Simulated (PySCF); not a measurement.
Cartesian coordinates in Å; atom numbers follow the order of the lines, from 1:
```xyz
13

W    -0.041   -0.004   -0.044
C    -0.050   -0.014    1.980
S    -0.033   -0.023    3.528
C    -0.004    0.010   -2.153
O     0.034    0.020   -3.293
C     1.983   -0.003   -0.008
S     3.530   -0.004    0.051
C    -2.150   -0.007   -0.046
O    -3.290   -0.011   -0.029
C    -0.010    2.074   -0.002
O     0.029    3.213    0.044
C    -0.006   -2.082   -0.022
O     0.037   -3.221    0.014
```

Geometry: PBE0-D3(BJ)/def2-SVP; GIAO shifts from PySCF 2.14, gas phase, scalar relativity only through the core potential, averaged over equivalent atoms.

At PBE0/pcSseg-1 (def2-TZVP on W) (258 basis functions, 110 s wall time on 1 thread of an Arm Neoverse V1, shared host):
```tsv
atoms	δ (ppm)
C2/C6	332.9
C10/C12	212.4
C4/C8	212.3
S3/S7	355.5
O5/O9	425.4
O11/O13	418.8
```

Chemical shifts δ = σref − σ; TMS for $^{13}$C (184.41 ppm); CS2 for $^{33}$S (495.66 ppm); $^{17}$O (334.56 ppm) against H2O, all at this level.

Question: Estimate the result of repeating the calculation with B3LYP/pcSseg-1 (def2-TZVP on W).

Answer: 
```tsv
atoms	δ at B3LYP/pcSseg-1 (def2-TZVP on W)	change
C2/C6	335.0	+2.1
C10/C12	212.2	-0.2
C4/C8	211.5	-0.8
S3/S7	353.4	-2.1
O5/O9	425.2	-0.2
O11/O13	419.5	+0.7
```

Chemical shifts δ = σref − σ; TMS for $^{13}$C (σref 179.24); $^{33}$S (σref 485.41) vs CS2; H2O for $^{17}$O (σref 334.04), all at this level.

The largest change is at S3/S7 (sulfur bonded to C). Cost: 258 basis functions, 75 s wall time on 1 thread of an Arm Neoverse V1, shared host. The order of the carbon signals is the same at both levels.

W is described by an effective core potential, so it has no shielding of its own here; spin–orbit effects on the atoms bonded to it, which can be large, are absent, and the values of these neighbours are rough. Unscaled 17O shifts of doubly bonded oxygen tend to come out too high, by tens of ppm or more. Experimental scales use liquid or dissolved standards, which lie at an offset from isolated H2O (liquid H2O: subtract about 36 ppm).
